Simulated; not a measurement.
Numerical settings for the hassium ion Hs2+, [Rn] 5f14 6d5 7s1. Method: scalar-relativistic Kohn-Sham, PBE, spin-polarised, spherical densities, finite nucleus; open shells are filled with parallel spins first (spin-orbit coupling, left out, can overturn this in heavy ions); Fermi nuclear charge, rms radius 5.97 fm (estimated from 0.836 A^(1/3) + 0.57 fm); computed with a radial shooting solver on a logarithmic mesh with Libxc functionals. The defaults (mesh step 0.008 in ln r, mesh end at 40 bohr or more with all orbitals vanishing there, Anderson mixing 0.5 over 9 steps, residual threshold near 1e-9 with the energy settled to 1e-9 hartree or 1e-11 of itself, here a cap of 58 iterations) give E = -42524.277 hartree and 6d at -24.372 eV in 15 iterations. Run on one thread of a shared host, so times are rough (Arm Neoverse V1): 0.38 s of CPU time, 0.38 s wall, 15 iterations on 2338 mesh points. Changes against that run (0 stands for a change within the tolerance of the run):

| setting | iterations | converged | E (mhartree) | e(6d) (meV) | CPU (s) |
|---|---|---|---|---|---|
| mesh step in ln r 0.02 | 15 | yes | +0.00484 | 0 | 0.17 |
| mesh step in ln r 0.05 | 15 | yes | +0.981 | -0.018 | 0.08 |
| mesh step in ln r 0.12 | 2 | no | diverged | - | 0.01 |
| mesh end (bohr) 5 | 14 | yes | +25.5 | +511 | 0.35 |
| mesh end (bohr) 2 | 14 | level above zero | +1.49e+04 | +6.58e+04 | 0.3 |
| residual threshold 1e-05 | 11 | yes | 0 | -0.00852 | 0.31 |
| residual threshold 0.01 | 11 | yes | 0 | -0.00852 | 0.31 |
| mixing 0.2 | 18 | yes | 0 | 0 | 0.46 |
| linear mixing, mixing 0.2 | 58 | no | -0.00869 | -0.00784 | 1.2 |
| linear mixing, mixing 0.5 | 31 | yes | 0 | 0 | 0.64 |
| mixing history 3 | 17 | yes | 0 | 0 | 0.41 |
| iteration cap 3 | 3 | no | -1.19e+03 | -348 | 0.11 |

Settled on a wrong energy, with an occupied level pushed above zero by the early mesh end: mesh end (bohr) 2 (+14.9 hartree). Apart from these: settings that end as converged yet miss the energy by more than 1 mhartree: mesh end (bohr) 5 (+0.0255 hartree). A mesh that ends early acts as a hard wall.
